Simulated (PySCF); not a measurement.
Species: C5H5B.
Numbering: `[BH2:1][C:2]#[C:3][C:4]#[C:5][CH3:6]` (hydrogens: H7, H8 on B1; H9, H10, H11 on C6)

A GFN2-xTB structure was refined with PBE0-D3(BJ)/def2-SVP geometry optimisation, gas phase in PySCF 2.14.0. Its GFN2-xTB values:

```tsv
coordinate	GFN2-xTB
B1–C2	1.485 Å
B1–H7	1.171 Å
C2≡C3	1.220 Å
C3–C4	1.353 Å
C4≡C5	1.210 Å
C5–C6	1.440 Å
C6–H9	1.091 Å
B1–C2–C3	179.7°
C2–C3–C4	179.7°
C3–C4–C5	179.9°
C4–C5–C6	179.8°
```

How do these coordinates change at the PBE0-D3(BJ)/def2-SVP level?

```tsv
coordinate	PBE0-D3(BJ)/def2-SVP (Å or °)	change
B1–H7	1.208	+0.037
B1–C2	1.498	+0.013
C2≡C3	1.232	+0.012
C4≡C5	1.221	+0.011
C6–H9	1.102	+0.011
C3–C4	1.362	+0.009
C5–C6	1.447	+0.007
C2–C3–C4	179.9	+0.2
B1–C2–C3	179.8	+0.1
C3–C4–C5	180.0	+0.1
C4–C5–C6	179.8	0.0
```

The energy falls by 0.065 eV over 4 energy and gradient evaluations, the largest force component goes from 0.0166 to 2.5e-04 Eh/bohr, and the atoms move by 0.037 Å rms after alignment. Among the bonds, B1–H7 and B1–H8 change most and about equally (+0.037 Å). Bonds longer at the end by more than 0.005 Å: 10 of 10; shorter: 0. Rotational constants go from 96006, 1176, 1171 to 93501, 1156, 1150 MHz.

The run used 109 basis functions and 27 SCF cycles in all. On one thread of an Arm Neoverse V2, shared host with 96 logical CPUs at a one-minute load of 66, this took 14 s wall and 0.42 GiB of memory at its peak.

Whether it is a minimum is left open (no frequencies).
